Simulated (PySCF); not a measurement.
PySCF input for C2H7O, SMILES CC[OH2+], charge +1, B3LYP/def2-TZVPD. The structure is a stationary point at B3LYP-D3(BJ)/def2-TZVP. The isomer is the one that the SMILES or the coordinates give; other isomers of the formula were not compared.

```python
import numpy as np
from pyscf import gto, scf, dft, lo
from pyscf.data import radii
from pyscf.prop.polarizability import rks as pol

mol = gto.M(
    atom='''
    C    -0.30401898    1.26216068    0.00000000
    C     0.62200238    0.08944277   -0.00000000
    O    -0.17373397   -1.25654312    0.00000000
    H     0.31988240    2.16060646   -0.00000000
    H    -0.92690313    1.30024342   -0.89438235
    H    -0.92690312    1.30024343    0.89438234
    H     1.23033365   -0.02422304    0.89256071
    H     1.23033365   -0.02422305   -0.89256070
    H    -0.72238602   -1.38496148   -0.79675261
    H    -0.72238603   -1.38496147    0.79675261
    ''',
    basis='def2-TZVPD',
    charge=1,
    spin=0,
    symmetry=True,
    max_memory=1600,
    verbose=4,
)
mf = dft.RKS(mol, xc='b3lyp').density_fit(auxbasis='def2-universal-jkfit')
mf.grids.level = 3
mf.conv_tol = 1e-10
mf.max_cycle = 100
mf.kernel()
mf.analyze()

# [left out here: the lines that compute and print the populations, bond orders and multipoles]
```

Log of the run:

```
[...]
MO #113 (A' #71), energy= 1.98262605988082 occ= 0
MO #114 (A' #72), energy= 2.04093813456901 occ= 0
MO #115 (A' #73), energy= 2.10084307294216 occ= 0
MO #116 (A' #74), energy= 2.17950533467513 occ= 0
MO #117 (A' #75), energy= 2.18771323518879 occ= 0
MO #118 (A" #43), energy= 2.21482627492844 occ= 0
MO #119 (A' #76), energy= 2.24367116399618 occ= 0
MO #120 (A" #44), energy= 2.25148664022976 occ= 0
MO #121 (A' #77), energy= 2.29357455701969 occ= 0
MO #122 (A" #45), energy= 2.33166855796714 occ= 0
MO #123 (A' #78), energy= 2.33935457702937 occ= 0
MO #124 (A" #46), energy= 2.37032970148159 occ= 0
MO #125 (A' #79), energy= 2.39392859081313 occ= 0
MO #126 (A" #47), energy= 2.45252993788486 occ= 0
MO #127 (A' #80), energy= 2.46598421059065 occ= 0
MO #128 (A' #81), energy= 2.5243558533064 occ= 0
MO #129 (A" #48), energy= 2.53175209784133 occ= 0
MO #130 (A" #49), energy= 2.58789330705997 occ= 0
MO #131 (A' #82), energy= 2.60747686245029 occ= 0
MO #132 (A' #83), energy= 2.62923866377837 occ= 0
MO #133 (A" #50), energy= 2.73069136063564 occ= 0
MO #134 (A' #84), energy= 2.73259577065989 occ= 0
MO #135 (A' #85), energy= 2.84298609245868 occ= 0
MO #136 (A' #86), energy= 2.94104558966971 occ= 0
MO #137 (A" #51), energy= 2.94710457326169 occ= 0
MO #138 (A' #87), energy= 2.96199423036336 occ= 0
MO #139 (A" #52), energy= 2.96321516349714 occ= 0
MO #140 (A' #88), energy= 3.02745800361268 occ= 0
MO #141 (A' #89), energy= 3.06677199458957 occ= 0
MO #142 (A" #53), energy= 3.13991991232305 occ= 0
MO #143 (A' #90), energy= 3.16710289427339 occ= 0
MO #144 (A" #54), energy= 3.22990167797119 occ= 0
MO #145 (A' #91), energy= 3.24140100576676 occ= 0
MO #146 (A" #55), energy= 3.25736470469756 occ= 0
MO #147 (A" #56), energy= 3.33300455554373 occ= 0
MO #148 (A' #92), energy= 3.37556558667585 occ= 0
MO #149 (A' #93), energy= 3.4879972731428 occ= 0
MO #150 (A" #57), energy= 3.56760953115632 occ= 0
MO #151 (A' #94), energy= 3.63859870728112 occ= 0
MO #152 (A' #95), energy= 3.78854108702644 occ= 0
MO #153 (A" #58), energy= 3.79554905388543 occ= 0
MO #154 (A' #96), energy= 3.85092657194055 occ= 0
MO #155 (A" #59), energy= 3.88986059732545 occ= 0
MO #156 (A' #97), energy= 4.1171174784107 occ= 0
MO #157 (A" #60), energy= 4.16720918077412 occ= 0
MO #158 (A" #61), energy= 4.26037306106897 occ= 0
MO #159 (A' #98), energy= 4.27628709010987 occ= 0
MO #160 (A' #99), energy= 4.29851010453421 occ= 0
MO #161 (A' #100), energy= 4.4952619491316 occ= 0
MO #162 (A' #101), energy= 4.68114231509134 occ= 0
MO #163 (A' #102), energy= 5.08095367106171 occ= 0
MO #164 (A" #62), energy= 5.16419382209677 occ= 0
MO #165 (A' #103), energy= 5.3280584585479 occ= 0
MO #166 (A" #63), energy= 5.38808815451538 occ= 0
MO #167 (A' #104), energy= 5.38973898056293 occ= 0
MO #168 (A" #64), energy= 5.72331700880254 occ= 0
MO #169 (A' #105), energy= 6.06395368650055 occ= 0
MO #170 (A" #65), energy= 6.31448029489291 occ= 0
MO #171 (A' #106), energy= 6.37602590846853 occ= 0
MO #172 (A' #107), energy= 6.6950808278996 occ= 0
MO #173 (A' #108), energy= 6.85685429050106 occ= 0
MO #174 (A" #66), energy= 6.88798561440719 occ= 0
MO #175 (A' #109), energy= 22.1863531161277 occ= 0
MO #176 (A' #110), energy= 22.2896535081365 occ= 0
MO #177 (A' #111), energy= 43.7120474436958 occ= 0
 ** Mulliken pop on meta-lowdin orthogonal AOs  **
 ** Mulliken pop  **
pop of  0 C 1s            1.99988
pop of  0 C 2s            1.02315
pop of  0 C 3s            0.00224
pop of  0 C 4s            0.00087
pop of  0 C 5s            0.00022
pop of  0 C 6s            0.00024
pop of  0 C 2px           1.09589
pop of  0 C 2py           1.05237
pop of  0 C 2pz           1.15261
pop of  0 C 3px           0.00222
pop of  0 C 3py           0.00233
pop of  0 C 3pz           0.00229
pop of  0 C 4px           0.00032
pop of  0 C 4py           0.00041
pop of  0 C 4pz           0.00016
pop of  0 C 3dxy          0.00190
pop of  0 C 3dyz          0.00026
pop of  0 C 3dz^2         0.00151
pop of  0 C 3dxz          0.00132
pop of  0 C 3dx2-y2       0.00029
pop of  0 C 4dxy          0.00038
pop of  0 C 4dyz          0.00051
pop of  0 C 4dz^2         0.00024
pop of  0 C 4dxz          0.00068
pop of  0 C 4dx2-y2       0.00049
pop of  0 C 5dxy          0.00044
pop of  0 C 5dyz          0.00034
pop of  0 C 5dz^2         0.00019
pop of  0 C 5dxz          0.00018
pop of  0 C 5dx2-y2       0.00019
pop of  0 C 4f-3          0.00002
pop of  0 C 4f-2          0.00001
pop of  0 C 4f-1          0.00004
pop of  0 C 4f+0          0.00001
pop of  0 C 4f+1          0.00155
pop of  0 C 4f+2          0.00005
pop of  0 C 4f+3          0.00074
pop of  1 C 1s            1.99989
pop of  1 C 2s            1.04737
pop of  1 C 3s            0.00247
pop of  1 C 4s            0.00053
pop of  1 C 5s            0.00043
pop of  1 C 6s            0.00043
pop of  1 C 2px           0.96259
pop of  1 C 2py           0.73039
pop of  1 C 2pz           1.19637
pop of  1 C 3px           0.00281
pop of  1 C 3py           0.00252
pop of  1 C 3pz           0.00318
pop of  1 C 4px           0.00034
pop of  1 C 4py           0.00046
pop of  1 C 4pz           0.00036
pop of  1 C 3dxy          0.00255
pop of  1 C 3dyz          0.00038
pop of  1 C 3dz^2         0.00219
pop of  1 C 3dxz          0.00128
pop of  1 C 3dx2-y2       0.00097
pop of  1 C 4dxy          0.00021
pop of  1 C 4dyz          0.00092
pop of  1 C 4dz^2         0.00017
pop of  1 C 4dxz          0.00102
pop of  1 C 4dx2-y2       0.00041
pop of  1 C 5dxy          0.00032
pop of  1 C 5dyz          0.00079
pop of  1 C 5dz^2         0.00022
pop of  1 C 5dxz          0.00054
pop of  1 C 5dx2-y2       0.00024
pop of  1 C 4f-3          0.00006
pop of  1 C 4f-2          0.00006
pop of  1 C 4f-1          0.00008
pop of  1 C 4f+0          0.00000
pop of  1 C 4f+1          0.00135
pop of  1 C 4f+2          0.00011
pop of  1 C 4f+3          0.00047
pop of  2 O 1s            1.99994
pop of  2 O 2s            1.54461
pop of  2 O 3s            0.00134
pop of  2 O 4s            0.00088
pop of  2 O 5s            0.00034
pop of  2 O 6s            0.00024
pop of  2 O 2px           1.64305
pop of  2 O 2py           1.68379
pop of  2 O 2pz           1.41827
pop of  2 O 3px           0.00266
pop of  2 O 3py           0.00199
pop of  2 O 3pz           0.00525
pop of  2 O 4px           0.00074
pop of  2 O 4py           0.00029
pop of  2 O 4pz           0.00071
pop of  2 O 5px           0.00038
pop of  2 O 5py           0.00046
pop of  2 O 5pz           0.00012
pop of  2 O 3dxy          0.00137
pop of  2 O 3dyz          0.00018
pop of  2 O 3dz^2         0.00125
pop of  2 O 3dxz          0.00472
pop of  2 O 3dx2-y2       0.00259
pop of  2 O 4dxy          0.00023
pop of  2 O 4dyz          0.00037
pop of  2 O 4dz^2         0.00010
pop of  2 O 4dxz          0.00009
pop of  2 O 4dx2-y2       0.00030
pop of  2 O 5dxy          0.00022
pop of  2 O 5dyz          0.00043
pop of  2 O 5dz^2         0.00028
pop of  2 O 5dxz          0.00081
pop of  2 O 5dx2-y2       0.00020
pop of  2 O 4f-3          0.00010
pop of  2 O 4f-2          0.00011
pop of  2 O 4f-1          0.00008
pop of  2 O 4f+0          0.00007
pop of  2 O 4f+1          0.00074
pop of  2 O 4f+2          0.00011
pop of  2 O 4f+3          0.00019
pop of  3 H 1s            0.81320
pop of  3 H 2s            0.00434
pop of  3 H 3s            0.00299
pop of  3 H 2px           0.00026
pop of  3 H 2py           0.00123
pop of  3 H 2pz           0.00019
pop of  3 H 3px           0.00073
pop of  3 H 3py           0.00032
pop of  3 H 3pz           0.00077
pop of  4 H 1s            0.84890
pop of  4 H 2s            0.00387
pop of  4 H 3s            0.00276
pop of  4 H 2px           0.00059
pop of  4 H 2py           0.00037
pop of  4 H 2pz           0.00068
pop of  4 H 3px           0.00049
pop of  4 H 3py           0.00077
pop of  4 H 3pz           0.00032
pop of  5 H 1s            0.84890
pop of  5 H 2s            0.00387
pop of  5 H 3s            0.00276
pop of  5 H 2px           0.00059
pop of  5 H 2py           0.00037
pop of  5 H 2pz           0.00068
pop of  5 H 3px           0.00049
pop of  5 H 3py           0.00077
pop of  5 H 3pz           0.00032
pop of  6 H 1s            0.81827
pop of  6 H 2s            0.00530
pop of  6 H 3s            0.00366
pop of  6 H 2px           0.00099
pop of  6 H 2py           0.00030
pop of  6 H 2pz           0.00088
pop of  6 H 3px           0.00057
pop of  6 H 3py           0.00074
pop of  6 H 3pz           0.00057
pop of  7 H 1s            0.81827
pop of  7 H 2s            0.00530
pop of  7 H 3s            0.00366
pop of  7 H 2px           0.00099
pop of  7 H 2py           0.00030
pop of  7 H 2pz           0.00088
pop of  7 H 3px           0.00057
pop of  7 H 3py           0.00074
pop of  7 H 3pz           0.00057
pop of  8 H 1s            0.56353
pop of  8 H 2s            0.00628
pop of  8 H 3s            0.00681
pop of  8 H 2px           0.00082
pop of  8 H 2py           0.00102
pop of  8 H 2pz           0.00150
pop of  8 H 3px           0.00073
pop of  8 H 3py           0.00089
pop of  8 H 3pz           0.00107
pop of  9 H 1s            0.56353
pop of  9 H 2s            0.00628
pop of  9 H 3s            0.00681
pop of  9 H 2px           0.00082
pop of  9 H 2py           0.00102
pop of  9 H 2pz           0.00150
pop of  9 H 3px           0.00073
pop of  9 H 3py           0.00089
pop of  9 H 3pz           0.00107
 [note: PySCF takes these on meta-Lowdin orbitals]
 ** Mulliken atomic charges  **
charge of    0C =     -0.34652
charge of    1C =      0.03552
charge of    2O =     -0.31959
charge of    3H =      0.17597
charge of    4H =      0.14125
charge of    5H =      0.14125
charge of    6H =      0.16871
charge of    7H =      0.16871
charge of    8H =      0.41735
charge of    9H =      0.41735

WARN: System has nonzero charge 1; the dipole moment is origin-dependent.
Location of origin: [0. 0. 0.]

Dipole moment(X, Y, Z, Debye): -1.20601, -1.97848, -0.00000
Mulliken charges [-0.9237 -0.1558 -0.3297  0.2999  0.3435  0.3435  0.3074  0.3074  0.4038
  0.4038] spin [0. 0. 0. 0. 0. 0. 0. 0. 0. 0.]
lowdin charges [-0.0514 -0.0767  0.1611  0.1119  0.0971  0.0971  0.1393  0.1393  0.1911
  0.1911] spin [0. 0. 0. 0. 0. 0. 0. 0. 0. 0.]
meta_lowdin charges [-0.3465  0.0355 -0.3196  0.176   0.1413  0.1413  0.1687  0.1687  0.4174
  0.4174] spin [0. 0. 0. 0. 0. 0. 0. 0. 0. 0.]
IAO charges [-0.4417 -0.0358 -0.3675  0.2089  0.1737  0.1737  0.205   0.205   0.4393
  0.4393] spin [0. 0. 0. 0. 0. 0. 0. 0. 0. 0.]
bond order C1-C2: Mayer 0.654, Wiberg (Lowdin) 1.399
bond order C1-O3: Mayer 0.022, Wiberg (Lowdin) 0.242
bond order C2-O3: Mayer 0.603, Wiberg (Lowdin) 1.343
bond order C1-H4: Mayer 0.986, Wiberg (Lowdin) 0.830
bond order C2-H4: Mayer -0.020, Wiberg (Lowdin) 0.178
bond order C1-H5: Mayer 0.923, Wiberg (Lowdin) 0.853
bond order C2-H5: Mayer -0.043, Wiberg (Lowdin) 0.170
bond order H4-H5: Mayer 0.061, Wiberg (Lowdin) 0.106
bond order C1-H6: Mayer 0.923, Wiberg (Lowdin) 0.853
bond order C2-H6: Mayer -0.043, Wiberg (Lowdin) 0.170
bond order H4-H6: Mayer 0.061, Wiberg (Lowdin) 0.106
bond order H5-H6: Mayer 0.067, Wiberg (Lowdin) 0.104
bond order C1-H7: Mayer -0.001, Wiberg (Lowdin) 0.141
bond order C2-H7: Mayer 0.918, Wiberg (Lowdin) 0.792
bond order O3-H7: Mayer 0.033, Wiberg (Lowdin) 0.141
bond order C1-H8: Mayer -0.001, Wiberg (Lowdin) 0.141
bond order C2-H8: Mayer 0.918, Wiberg (Lowdin) 0.792
bond order O3-H8: Mayer 0.033, Wiberg (Lowdin) 0.141
bond order C2-H9: Mayer -0.003, Wiberg (Lowdin) 0.103
bond order O3-H9: Mayer 0.832, Wiberg (Lowdin) 1.003
bond order C2-H10: Mayer -0.003, Wiberg (Lowdin) 0.103
bond order O3-H10: Mayer 0.832, Wiberg (Lowdin) 1.003
dipole / D [-1.206  -1.9785 -0.    ] traceless quadrupole (Buckingham) / D A [[-1.8013  5.4771  0.    ]
 [ 5.4771  3.2491 -0.    ]
 [ 0.     -0.     -1.4479]]
ESP charges [-0.5463  0.1706 -0.5161  0.2276  0.1876  0.1876  0.153   0.153   0.4915
  0.4915]
Isotropic polarizability 29.5511087946
Polarizability anisotropy 5.11106121303
```

Self-consistency was reached.

Cost: around 50 core-seconds (rough).
